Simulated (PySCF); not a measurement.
**A survey of 19F NMR shifts**

PySCF 2.14 calculation with GIAO PBE0/pcSseg-1 shieldings and GFN2-xTB geometry; single conformer, gas phase, rapidly exchanging positions averaged, no relativistic terms.

Shieldings were converted by a linear fit to measured shifts: 19F (scatter 6.0 ppm rms, 7.0 ppm with the 5 outliers that the fit left out vs CFCl3, solution or neat liquid, with a term for F on sp3 carbon). A few per cent of atoms miss by over 2 rms, more outside the fitted compound classes.

Give the 19F shifts of `C=C[C@@H]1[C@H](C(F)(F)F)C[P@@H]1=S`, `C=C(OC(F)(F)F)C(F)F`, `FC(F)=C(F)/C=C\[C@@H]1C[SiH2]1`, `C[P@]1(=S)CC=C(C(F)(F)F)C1`, `COc1cc(F)cc[n+]1[O-]`, `C[C@@H](C#N)[C@@H](F)CC(F)(F)F`.

Results:


| compound | environment | δ (ppm) |
| --- | --- | --- |
| C=C[C@@H]1[C@H](C(F)(F)F)C[P@@H]1=S | fluorine of a CF3 group (×3) | -67.8 |
| [CH2:1]=[C:2]([O:3][C:4]([F:5])([F:6])[F:7])[CH:8]([F:9])[F:10] | F5/6/7: fluorine of an OCF3 group (×3) | -60.9 |
| [CH2:1]=[C:2]([O:3][C:4]([F:5])([F:6])[F:7])[CH:8]([F:9])[F:10] | F9/10: fluorine of a CF2 group (×2) | -107.7 |
| [F:1][C:2]([F:3])=[C:4]([F:5])/[CH:6]=[CH:7]\[C@@H:8]1[CH2:9][SiH2:10]1 | F1: vinylic fluorine | -106.3 |
| [F:1][C:2]([F:3])=[C:4]([F:5])/[CH:6]=[CH:7]\[C@@H:8]1[CH2:9][SiH2:10]1 | F3: vinylic fluorine | -116.6 |
| [F:1][C:2]([F:3])=[C:4]([F:5])/[CH:6]=[CH:7]\[C@@H:8]1[CH2:9][SiH2:10]1 | F5: vinylic fluorine | -184.4 |
| C[P@]1(=S)CC=C(C(F)(F)F)C1 | fluorine of a CF3 group (×3) | -71.4 |
| COc1cc(F)cc[n+]1[O-] | aryl fluorine | -115.6 |
| [CH3:1][C@@H:2]([C:3]#[N:4])[C@@H:5]([F:6])[CH2:7][C:8]([F:9])([F:10])[F:11] | F9/10/11: fluorine of a CF3 group (×3) | -67.8 |
| [CH3:1][C@@H:2]([C:3]#[N:4])[C@@H:5]([F:6])[CH2:7][C:8]([F:9])([F:10])[F:11] | F6: fluorine on an sp3 carbon | -185.6 |

Timing: 6 timed runs behind this (PBE0/pcSseg-1 NMR shielding; inputs of 13 to 19 atoms) took 25 to 85 s of wall time each (median 69 s), on one thread of Arm Neoverse N1 or Arm Neoverse V1 (where recorded). Some hosts were shared with other jobs.
